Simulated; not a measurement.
Results of a calculation; reference values are marked as such.
All-electron atom: Es76+ in [Ar] 3d5. Code: a radial shooting solver on a logarithmic mesh with Libxc functionals. Model: Dirac Kohn-Sham, PBE, spin-unpolarised, spherical densities, point nucleus; open shells are shared between the two j in proportion to 2j + 1.

Radial electron density D(r) = 4 pi r^2 rho(r):

r (bohr),D(r) (e/bohr)
0.00108,38.36
0.00134,49.06
0.001663,61.97
0.002064,77.07
0.002562,94.03
0.003179,112.0
0.003914,129.1
0.004858,144.6
0.006029,155.4
0.007483,159.5
0.009287,156.2
0.01153,147.3
0.01431,138.4
0.01775,136.6
0.02204,147.0
0.02713,165.8
0.03367,181.7
0.04179,177.5
0.05186,150.1
0.06437,119.1
0.07989,109.9
0.09915,120.5
0.1231,118.0
0.1527,83.16
0.188,39.34
0.2334,10.84
0.2896,1.604
0.3595,0.1114
0.4461,0.003075

D(r) has 3 maxima, at r = 0.00754, 0.0362, 0.109 bohr, and minima at 0.0165, 0.0768 bohr, inside which lie 2.13, 11.04 electrons.

Time and hardware: the run behind this needed 0.08 s of wall time on one thread (processor not recorded).
